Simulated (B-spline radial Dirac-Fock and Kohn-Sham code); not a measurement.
# Total and shell-resolved photoionisation of Fm⁷⁺

System: fermium as Fm⁷⁺ in the configuration [Rn] 5f7.

Input file task.json (cfg lists n, l and occupation; rrms is the nuclear radius in fm):

```json
{"items": [{
  "Z": 100,
  "q": 7,
  "cfg": [[1, 0, 2], [2, 0, 2], [2, 1, 6], [3, 0, 2], [3, 1, 6], [3, 2, 10], [4, 0, 2], [4, 1, 6], [4, 2, 10], [4, 3, 14], [5, 0, 2], [5, 1, 6], [5, 2, 10], [5, 3, 7], [6, 0, 2], [6, 1, 6]],
  "A": 257,
  "rrms": 5.8852,
  "do": ["binding", "quiet", "photo", "scan"],
  "hv": [55.9, 61.5, 79.4, 86.6, 96.5, 105.0, 130.0, 233.0, 340.0, 353.0, 358.0, 1390.0, 5010.0, 6970.0, 9510.0, 10400.0, 14200.0, 19000.0, 22100.0, 23800.0, 25300.0, 36000.0, 52900.0]
}]}
```

Run with: `python xray_run.py task.json out`

Method: the independent-particle Dirac-Slater model, thresholds from Dirac-Fock. Computed with a radial finite-basis atomic code.

Computed thresholds (eV): K 142041.1, L1 27708.5, L2 26764.7, L3 20990.6, M1 7340.9, M2 6911.1, M3 5541.2, M4 4880.3, M5 4620.1, N1 2084.0, N2 1884.5, N3 1509.3, N4 1196.3, N5 1129.7, N6 716.0, N7 698.1, O1 579.8, O2 495.3, O3 398.5, O4 271.4, O5 256.5, O6 117.6, O7 115.1, P1 169.6, P2 138.6, P3 117.4.

| photon energy (eV) | total (b) | K (%) | L (%) | M (%) | N (%) | O (%) | P (%) |
| --- | --- | --- | --- | --- | --- | --- | --- |
| 130 | 7.543e+06 | – | – | – | – | 96.2 | 3.8 |
| 233 | 303700 | – | – | – | – | 29.8 | 70.2 |
| 340 | 598700 | – | – | – | – | 80.8 | 19.2 |
| 353 | 605800 | – | – | – | – | 82.1 | 17.9 |
| 358 | 608900 | – | – | – | – | 82.5 | 17.5 |
| 1390 | 1.990e+06 | – | – | – | 86.0 | 13.2 | 0.8 |
| 5010 | 413600 | – | – | 68.3 | 26.0 | 5.3 | 0.5 |
| 6970 | 221700 | – | – | 73.1 | 21.7 | 4.7 | 0.5 |
| 9510 | 107100 | – | – | 74.1 | 20.6 | 4.7 | 0.6 |
| 10400 | 85570 | – | – | 74.1 | 20.5 | 4.8 | 0.6 |
| 14200 | 38910 | – | – | 73.9 | 20.5 | 4.9 | 0.7 |
| 19000 | 18500 | – | – | 73.8 | 20.4 | 5.0 | 0.8 |
| 22100 | 28690 | – | 56.3 | 32.2 | 8.9 | 2.2 | 0.4 |
| 23800 | 23520 | – | 56.0 | 32.4 | 8.9 | 2.3 | 0.4 |
| 25300 | 19940 | – | 55.8 | 32.6 | 9.0 | 2.3 | 0.4 |
| 36000 | 13390 | – | 73.7 | 19.3 | 5.3 | 1.4 | 0.3 |
| 52900 | 4969 | – | 74.3 | 18.9 | 5.2 | 1.4 | 0.3 |

Run: 8.9 s of CPU time on 1 thread of Neoverse-N1 (shared host), peak memory 0.40 GiB.
